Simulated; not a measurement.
Values are calculated unless marked as measured or tabulated.
Species: Db+. Configuration: [Rn] 5f14 6d2 7s2. Level of theory: scalar-relativistic Kohn-Sham, PBE, spin-unpolarised, spherical densities, point nucleus (a radial shooting solver on a logarithmic mesh with Libxc functionals).

Normalised radial functions P(r) = r R(r), r in bohr:

r	5p	5d
0.001044	0.0107	0.0001
0.001226	0.0137	0.0001
0.001427	0.0173	0.0001
0.001674	0.0221	0.0002
0.001949	0.0279	0.0003
0.002288	0.0355	0.0005
0.002663	0.0446	0.0007
0.003125	0.0566	0.0011
0.003667	0.0715	0.0017
0.004269	0.0889	0.0025
0.00501	0.1114	0.0037
0.005833	0.1373	0.0055
0.006845	0.1697	0.0082
0.008032	0.2078	0.0122
0.009351	0.2492	0.0178
0.01097	0.2975	0.0263
0.01277	0.3464	0.0378
0.01499	0.3978	0.0549
0.01759	0.4442	0.0787
0.02048	0.4769	0.1093
0.02403	0.4902	0.1520
0.02798	0.4727	0.2039
0.03283	0.4115	0.2712
0.03822	0.3045	0.3459
0.04486	0.1378	0.4310
0.05264	-0.0756	0.5131
0.06128	-0.2986	0.5740
0.07191	-0.5131	0.5991
0.08372	-0.6453	0.5636
0.09825	-0.6512	0.4425
0.1153	-0.4798	0.2263
0.1342	-0.1563	-0.0544
0.1575	0.2867	-0.3845
0.1834	0.6862	-0.6610
0.2152	0.9281	-0.8227
0.2505	0.8695	-0.7804
0.294	0.4698	-0.4977
0.345	-0.1813	-0.0116
0.4016	-0.8470	0.5343
0.4713	-1.3781	1.0495
0.5487	-1.5835	1.3593
0.6439	-1.4703	1.4318
0.7556	-1.1323	1.2712
0.8796	-0.7526	0.9894
1.032	-0.4143	0.6631
1.202	-0.1994	0.3983
1.41	-0.0766	0.2021
1.655	-0.0239	0.0876
1.927	-0.0063	0.0337
2.261	-0.0012	0.0102
2.632	-0.0002	0.0027
3.089	0.0000	0.0005
3.596	0.0000	0.0001
4.22	0.0000	0.0000
4.952	0.0000	0.0000
5.765	0.0000	0.0000
6.765	0.0000	0.0000
7.875	0.0000	0.0000
9.242	0.0000	0.0000

5p: eigenvalue -362.70 eV, 3 radial nodes at r = 0.0499, 0.142, 0.331 bohr, <r> = 0.590 bohr, 90 % of the charge inside 0.836 bohr. 5d: eigenvalue -189.95 eV, 2 radial nodes at r = 0.131, 0.346 bohr, <r> = 0.675 bohr, 90 % of the charge inside 0.977 bohr.

Cost: the run behind this took 0.16 s on one thread (processor not recorded).
